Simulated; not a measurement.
Results of a calculation; reference values are marked as such.
All-electron atom: Co2+ in [Ne] 3s2 3p5 3d7 4d1 (not the ground configuration).

Level of theory: scalar-relativistic Kohn-Sham, PBE, spin-unpolarised, spherical densities, finite nucleus; Fermi nuclear charge, rms radius 3.7875 fm (a radial shooting solver on a logarithmic mesh with Libxc functionals).

Energy parts (eV):
| part | energy |
|---|---|
| total | -37801.511 |
| kinetic | 38291.183 |
| electron-nucleus | -89803.793 |
| Hartree | 15296.352 |
| exchange-correlation | -1585.252 |

Orbitals (lengths in bohr, moments of r in powers of bohr; r(90%) holds 90 % of the orbital's charge):
orbital  occ.  eigenvalue (eV)   <1/r>  r(90%)
1s          2        -7629.694   27.03   0.100
2s          2        -932.2971   5.817   0.396
2p          6        -803.5916   5.709   0.368
3s          2        -134.0560   1.846    1.15
3p          5         -97.0713   1.709    1.23
3d          7         -38.3325   1.387    1.58
4d          1         -10.1087  0.3260    5.86

The highest occupied level is 4d at -10.109 eV. The density falls to 0.001 e/bohr^3 at r = 4.43 bohr.

Run time: the run behind this needed 0.12 s on one thread (processor not recorded).
